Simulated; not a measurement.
System: C2H4ClF, charge 0, singlet. C2H4ClF ((1S)-1-chloro-1-fluoroethane, SMILES F[C@H](C)Cl).
B3LYP-D3(BJ)/def2-TZVP minimum from the program:
```
C
F 1 1.3735
H 1 1.0881 2 107.65
C 1 1.5036 3 113.69 2 122.16
H 4 1.0890 1 110.21 3 58.18
H 4 1.0892 5 109.16 1 -121.02
H 4 1.0914 5 109.10 6 -119.29
Cl 1 1.8026 3 105.66 2 -115.54
```

Atomisation energy term by term, kcal/mol (programs: the program). Open shells are spin-unrestricted; no spin-orbit coupling. Correlated methods leave the cores frozen. Rows without X2C or -DK are non-relativistic. CBS(X,Y): correlation extrapolated as X^-3, Hartree-Fock from the larger set. A bracket is a step between two methods taken in the basis named. 'core' is core correlation in cc-pwCVTZ (1s frozen past Ne), 'X2C' scalar relativity in cc-pVTZ-DK, both at CCSD(T). For partners of very few electrons the exact lower level stands in for a higher one.

| term | basis | kcal/mol |
|---|---|---|
| Hartree-Fock | cc-pV(Q+d)Z | 513.31 |
| CCSD correlation | CBS(cc-pV(T+d)Z,cc-pV(Q+d)Z) | 175.95 |
| (T) | CBS(cc-pV(T+d)Z,cc-pV(Q+d)Z) | 12.49 |
| CCSDT(Q) - CCSD(T) | cc-pV(D+d)Z | 0.52 |
| core correlation | cc-pwCVTZ | 2.42 |
| scalar relativity | X2C, cc-pVTZ-DK | -0.71 |
| minus zero-point energy | B3LYP-D3(BJ)/def2-TZVP, harmonic | -36.82 |
| sum: D0 |  | 667.2 |
